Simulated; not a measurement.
Program: an electronic-structure code.

Input:

```yaml
crystal:
  periodic: [false, false, false]
  atoms:
    - { symbol: B, position_ang: [0.047491, -0.043038, -0.060282] }
    - { symbol: F, position_ang: [-0.027992, -0.578608, 1.16618] }
    - { symbol: "N", position_ang: [1.265295, -0.007113, -0.750091] }
    - { symbol: H, position_ang: [2.126078, -0.38192, -0.351469] }
    - { symbol: H, position_ang: [1.359541, 0.391375, -1.682153] }
    - { symbol: Cl, position_ang: [-1.436313, 0.619302, -0.787185] }
basis:
  gaussian: { orbitals: def2-SVP }
hamiltonian:
  xc: pbe
  dispersion: d4
md:
  timestep: -0.5
  n_steps: 25
  ensemble: nvt_nose_hoover
  temperature: 500.0
  initial_velocities: maxwell_boltzmann
  seed: 223809
  nose_hoover: { tau: 300.0, chain_length: 3 }
```

Command:

```bash
$ dft run input.yaml --threads 1 --pin off --max-ram 2048MiB --backend cpu --events-out ev --progress --plain --runs-dir out
```

**Question.** What happens when this is run?

**Answer.** The input was rejected before any iteration.

```
Error: invalid value for `md.timestep`: must be finite and > 0; got -0.5 fs
```

Timing: the PBE-D4/def2-SVP dynamics run behind this (6 atoms in its input) lasted 0.03 s of wall time on one thread of Arm Neoverse V2. The host was shared with other jobs. The program was a development build.
